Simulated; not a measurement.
Species: Pu. Configuration: [Rn] 5f6 7s2 (the NIST ground configuration).

Calculated with a radial shooting solver on a logarithmic mesh with Libxc functionals: scalar-relativistic Kohn-Sham, PBE, spin-polarised, spherical densities, finite nucleus; open shells are filled with parallel spins first (spin-orbit coupling, left out, can overturn this in heavy ions); Fermi nuclear charge, rms radius 5.8948 fm.

Energy parts (eV):
| part | energy |
|---|---|
| total | -804078.10 |
| kinetic | 952881.54 |
| electron-nucleus | -2042259.65 |
| Hartree | 298655.23 |
| exchange-correlation | -13355.22 |

Orbitals (lengths in bohr, moments of r in powers of bohr; <r^-3> diverges for s and p1/2; r(max) is where P^2 peaks; r(90%) holds 90 % of the orbital's charge):
| orbital | occ. | eigenvalue (eV) | <r^-3> | <1/r> | r(90%) | r(max) |
|---|---|---|---|---|---|---|
| 1s down | 1 | -122173.8 | - | 127.4 | 0.0245 | 0.007817 |
| 1s up | 1 | -122173.8 | - | 127.4 | 0.0245 | 0.007817 |
| 2s up | 1 | -23033.58 | - | 30.06 | 0.0868 | 0.04673 |
| 2s down | 1 | -23033.57 | - | 30.06 | 0.0868 | 0.04673 |
| 2p up | 3 | -19004.69 | 52070 | 24.83 | 0.0851 | 0.04016 |
| 2p down | 3 | -19004.68 | 52070 | 24.83 | 0.0851 | 0.04016 |
| 3s up | 1 | -5855.037 | - | 11.06 | 0.210 | 0.1324 |
| 3s down | 1 | -5854.474 | - | 11.06 | 0.210 | 0.1324 |
| 3p up | 3 | -4741.824 | 12740 | 9.597 | 0.221 | 0.1357 |
| 3p down | 3 | -4741.235 | 12740 | 9.598 | 0.221 | 0.1357 |
| 3d up | 5 | -3804.118 | 1388 | 8.882 | 0.208 | 0.1110 |
| 3d down | 5 | -3803.660 | 1388 | 8.882 | 0.208 | 0.1110 |
| 4s up | 1 | -1508.989 | - | 4.836 | 0.442 | 0.2945 |
| 4s down | 1 | -1508.625 | - | 4.835 | 0.442 | 0.2945 |
| 4p up | 3 | -1145.401 | 3387 | 4.234 | 0.482 | 0.3157 |
| 4p down | 3 | -1145.101 | 3386 | 4.233 | 0.482 | 0.3157 |
| 4d up | 5 | -789.3380 | 337.9 | 3.824 | 0.512 | 0.3185 |
| 4d down | 5 | -789.0082 | 337.8 | 3.824 | 0.511 | 0.3186 |
| 4f up | 7 | -416.0606 | 76.23 | 3.483 | 0.526 | 0.2755 |
| 4f down | 7 | -415.5252 | 76.22 | 3.483 | 0.526 | 0.2756 |
| 5s up | 1 | -336.8434 | - | 2.193 | 0.903 | 0.6090 |
| 5s down | 1 | -335.0146 | - | 2.200 | 0.901 | 0.6082 |
| 5p up | 3 | -223.5124 | 816.5 | 1.886 | 1.03 | 0.6778 |
| 5p down | 3 | -221.0702 | 824.4 | 1.894 | 1.02 | 0.6764 |
| 5d up | 5 | -106.7940 | 66.70 | 1.568 | 1.23 | 0.7639 |
| 5d down | 5 | -103.7288 | 67.57 | 1.576 | 1.23 | 0.7612 |
| 6s up | 1 | -49.9388 | - | 0.9330 | 2.01 | 1.293 |
| 6s down | 1 | -46.7069 | - | 0.9235 | 2.03 | 1.297 |
| 6p up | 3 | -23.2133 | 126.7 | 0.7312 | 2.56 | 1.555 |
| 6p down | 3 | -20.7506 | 119.1 | 0.7144 | 2.63 | 1.571 |
| 7s up | 1 | -4.0014 | - | 0.3067 | 6.01 | 3.444 |
| 7s down | 1 | -3.5632 | - | 0.2914 | 6.32 | 3.601 |
| 5f up | 6 | -2.9590 | 6.466 | 0.9717 | 2.32 | 0.9935 |

The highest occupied level is 5f up at -2.959 eV. The density falls to 0.001 e/bohr^3 at r = 5.23 bohr. The spin density at the nucleus is 3.16 e/bohr^3 (1s 0.09, 2s -1.71, 3s -14.29, 4s 13.93, 5s -59.80, 6s 43.84, 7s 21.10). Spin moment in Bohr magnetons: 6. Summed over all electrons, <r^2> = 98.14 bohr^2, which gives a Langevin (diamagnetic) susceptibility term of -77.7 x 10^-6 cm^3/mol. For comparison, the ionisation energy in NIST's Atomic Spectra Database is 6.026 eV (measured). In exact Kohn-Sham theory the highest level is minus the ionisation energy, but local and semilocal functionals leave it too shallow, through self-interaction and a potential that decays too fast; potentials with the right tail come closer.

Cost: the calculation behind this took 0.28 s (wall time) on one thread (processor not recorded).
